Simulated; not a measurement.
Saddle point of C2H11GeN, closed shell (C₂H₇N (CNC) + GeH₄ → C₂H₉GeN ([CH3][N]([CH3])[GeH3]) + H₂; bonds formed: Ge1–N7, H2–H6; bonds broken: Ge1–H2, H6–N7), PBE0-D4/def2-TZVP structure:

```
15
angstrom
Ge -0.1504 1.5048 -0.6982
H -1.4198 0.1533 -1.7196
H 0.5123 1.7096 -2.0629
H -1.4344 2.2846 -0.4046
H 0.8998 2.0169 0.3572
H -0.8848 -0.4619 -0.8795
N -0.1016 -0.3587 0.0045
C 1.1650 -1.0411 -0.2035
C -0.6517 -0.5051 1.3421
H 1.4102 -1.0201 -1.2681
H 1.0904 -2.0845 0.1160
H 1.9748 -0.5624 0.3554
H -1.6711 -0.1119 1.3530
H -0.0556 0.0373 2.0823
H -0.6829 -1.5609 1.6258
```

Energies are electronic, without zero-point energy. Barriers and step energies count from the start structure reached by relaxing down the imaginary mode; all methods use the PBE0-D4 structures, on which another method's saddle can fall below an end. Basis: def2-TZVPP, with def2-QZVPP for the basis limit; cores frozen in the correlated methods. Filled d shells of the heavier atoms are correlated. The def2 sets are not built for correlating such inner shells, so the correlated values are less sure here. B3LYP uses VWN-RPA correlation. Extrapolation: Hartree–Fock as exp(−7.88 √X), correlation as X^−2.97.

```
      method  barrier (eV)  step energy (eV)
       SPW92         1.578             0.395
      PBE-D4             ?             0.349
     BLYP-D4         1.945             0.305
   r2SCAN-D4         1.956             0.349
      B97M-V         2.056             0.437
     PBE0-D4         1.993             0.392
    B3LYP-D4         2.080             0.356
  r2SCAN0-D4         2.073             0.387
    BHLYP-D4             ?             0.404
CAM-B3LYP-D4         2.159             0.389
     wB97X-V         2.165             0.368
     wB97M-V         2.138             0.379
      B2PLYP             ?             0.339
    PBE-QIDH         2.094             0.350
  RPA on PBE         2.117             0.305
          HF         2.735             0.496
         MP2         2.058             0.225
        CCSD         2.235             0.361
     CCSD(T)         2.123             0.318
```

Q: Fill in the withheld barriers. (To be estimated.)

A: The calculation gives: PBE-D4 1.834; BHLYP-D4 2.272; B2PLYP 2.156 eV. Each is the energy of the saddle less that of the start structure, by the same method.

For comparison, the barrier by CCSD(T) at an estimated basis limit (MP2 extrapolated from triple and quadruple zeta, plus CCSD(T) − MP2 in triple zeta) is 2.139 eV.

T1 diagnostic: at most 0.012.

Labels in which every atom is bracketed show which atoms are joined, not bond orders.

For scale, one of the runs: CCSD(T)/def2-TZVPP, 295 basis functions, launched by `dft run in.yaml --threads 8 --pin off --events-out ev --progress --plain --max-ram 19148MiB`. Hardware: 8 CPU threads of an Arm Neoverse V2, shared host. Wall time 4.5 min; peak host memory 9.6 GiB.
